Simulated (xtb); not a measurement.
xtb input:

```bash
xtb mol.xyz --gfn 1 --sp --chrg 1 --uhf 0
```
mol.xyz:
```
4

Zr     0.01858577     0.22847395     0.07497822
F      1.71477942    -0.44796938    -0.20933073
F     -0.84756328    -0.75937769     1.37475321
F     -0.94981955     0.19190730    -1.49865899
```

Q: What final total energy does it print?

A: -16.48077 Eh (GFN1-xTB).
